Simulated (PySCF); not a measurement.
The multiplicity was assumed; other spin states weren't computed.

CrH12N4O (charge +2) (charge 2, multiplicity 3)

Method: TPSSh-D3(BJ)/def2-TZVP // r2SCAN-D4/def2-SVP (PySCF 2.14.0).

- highest occupied spin orbital: -14.04 eV
- charge on the central atom (Mulliken): 0.73 e
- charge on the central atom (meta-Löwdin): 1.19 e
- spin population on the central atom (Mulliken): 2.13
- total energy: -36616.88 eV
- cost: about 40 core-minutes (a rough figure)

Bond lengths (Å): Cr1–O2 1.567, Cr1–N3 2.080, Cr1–N7 2.114, Cr1–N11 2.081, Cr1–N15 2.114, N3–H4 1.030, N3–H5 1.029, N3–H6 1.028, N7–H8 1.028, N7–H9 1.028, N7–H10 1.029, N11–H12 1.029, N11–H13 1.028, N11–H14 1.030, N15–H16 1.028, N15–H17 1.028, N15–H18 1.029. Angles (°): O2–Cr1–N3 104.9, O2–Cr1–N7 91.5, O2–Cr1–N11 104.9, O2–Cr1–N15 91.5, N3–Cr1–N7 89.9, N3–Cr1–N11 150.1, N3–Cr1–N15 89.3, N7–Cr1–N11 89.3, N7–Cr1–N15 177.0, N11–Cr1–N15 89.9, Cr1–N3–H4 109.2, Cr1–N3–H5 115.4, Cr1–N3–H6 115.6, H4–N3–H5 105.6, H4–N3–H6 105.1, H5–N3–H6 105.1, Cr1–N7–H8 121.0, Cr1–N7–H9 110.4, Cr1–N7–H10 109.0, H8–N7–H9 105.8, H8–N7–H10 106.1, H9–N7–H10 103.1, Cr1–N11–H12 115.4, Cr1–N11–H13 115.6, Cr1–N11–H14 109.1, H12–N11–H13 105.1, H12–N11–H14 105.6, H13–N11–H14 105.1, Cr1–N15–H16 121.0, Cr1–N15–H17 110.4, Cr1–N15–H18 109.0, H16–N15–H17 105.8, H16–N15–H18 106.1, H17–N15–H18 103.1.
Charge +2, spin multiplicity 3.
